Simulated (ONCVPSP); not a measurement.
## An odd input for ONCVPSP 4.0.1 (mendelevium)

Command:

```bash
oncvpsp.x < Md.dat > Md.out
```

Input:

```
# ATOM AND REFERENCE CONFIGURATION
# atsym  z   nc   nv     iexc    psfile
  Md 101.00   13    5  -102130      upf
#
#   n    l    f
    1    0    2.00
    2    0    2.00
    2    1    6.00
    3    0    2.00
    3    1    6.00
    3    2   10.00
    4    0    2.00
    4    1    6.00
    4    2   10.00
    4    3   14.00
    5    0    2.00
    5    1    6.00
    5    2   10.00
    5    3   12.00
    6    0    2.00
    6    1    6.00
    6    2    1.00
    7    0    2.00
#
# PSEUDOPOTENTIAL AND OPTIMIZATION
# lmax
    3
#
#   l,   rc,      ep,       ncon, nbas, qcut
    0    2.25    0.00    4    9    5.50
    1    1.95    0.00    4    9    7.60
    2    2.70    0.00    4    8   25.00
    3    1.05    0.00    4    7   11.80
#
# LOCAL POTENTIAL
# lloc, lpopt,  rc(5),   dvloc0
    4    5    1.05    1.00
#
# VANDERBILT-KLEINMAN-BYLANDER PROJECTORs
# l, nproj, debl
    0    2    3.90
    1    1    0.90
    2    2    1.60
    3    2    2.30
#
# MODEL CORE CHARGE
# icmod, fcfact, rcfact
    3    5.75    1.75
#
# LOG DERIVATIVE ANALYSIS
# epsh1, epsh2, depsh
   -4.00    5.00    0.02
#
# OUTPUT GRID
# rlmax, drl
    6.00    0.01
#
# TEST CONFIGURATIONS
# ncnf
    4
# nvcnf
#   n    l    f
    5
    5    3   13.00
    6    0    2.00
    6    1    6.00
    6    2    0.00
    7    0    2.00
#
    5
    5    3   13.00
    6    0    2.00
    6    1    6.00
    6    2    0.00
    7    0    1.00
#
    5
    5    3   13.00
    6    0    2.00
    6    1    6.00
    6    2    0.00
    7    0    0.00
#
    5
    5    3   12.00
    6    0    2.00
    6    1    6.00
    6    2    1.00
    7    0    1.00
#
```

Output (end):

```

Calculating optimized projector #   2

 for l=   0

    Fraction of norm inside rc  0.117964
    Optimizing pswf for qcut=   5.50 a_B^-1,  ecut=  15.12 Ha
    Residual kinetic energy error=  5.81D-06 Ha

    Energy error per electron        Cutoff
         Ha          eV             Ha
         0.01000     0.27211        3.23
         0.00100     0.02721        9.51
         0.00010     0.00272       12.43
         0.00001     0.00027       14.59

Calculating optimized projector #   1

 for l=   1

    Fraction of norm inside rc  0.798500
    Optimizing pswf for qcut=   7.59 a_B^-1,  ecut=  28.82 Ha
    Residual kinetic energy error=  1.95D-07 Ha

    Energy error per electron        Cutoff
         Ha          eV             Ha
         0.01000     0.27211       13.55
         0.00100     0.02721       18.46
         0.00010     0.00272       22.02
         0.00001     0.00027       24.98

   Wellstate for l =  2  n =  8
     eigenvalue =   1.5467
     asymptotic potential =   2.0467
     half-point radius =  4.9769

Calculating optimized projector #   1

 for l=   2

    Fraction of norm inside rc  0.446368
    Optimizing pswf for qcut=  25.00 a_B^-1,  ecut= 312.50 Ha
    Residual kinetic energy error= -6.29D+00 Ha
 ERROR pspot:  first pseudo wave function has node,          program will stop
 ERROR pspot: try changing psp parameters for this l
```

**Question.** This input was made by a single change from one that runs to its end. What was changed?

**Answer.** The change: qcut of l = 2 set to 25.00. The program stops during the generation: "ERROR pspot: first pseudo wave function has node, program will stop".

Cost: of two timed runs behind this (1 unconverged or failed), the shorter lasted 1.6 s of wall time and the longer 8.2 s, on one thread (processor not recorded).
